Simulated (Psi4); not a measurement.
Lewis adduct: BFH2 (SMILES BF) (first 4 atoms) with H2O (SMILES O); geometry from B3LYP-D3(BJ)/def2-TZVP.
(charge 0, multiplicity 1):
```xyz
7

B     -0.321     0.543     1.322
F     -0.586    -0.692     0.776
H      0.714     1.048     0.981
H     -1.281     1.233     1.531
O      0.101     0.111     2.997
H      0.845    -0.507     2.970
H     -0.647    -0.367     3.382
```

These are SAPT0/jun-cc-pV(D+d)Z (Psi4 1.11) values and carry that method's errors.

Which attractive term is largest, and how does the interaction split up?

electrostatics -201.0, exchange 278.8, induction -126.1, dispersion -32.3, total -80.5 kJ/mol; the largest attraction is electrostatics.
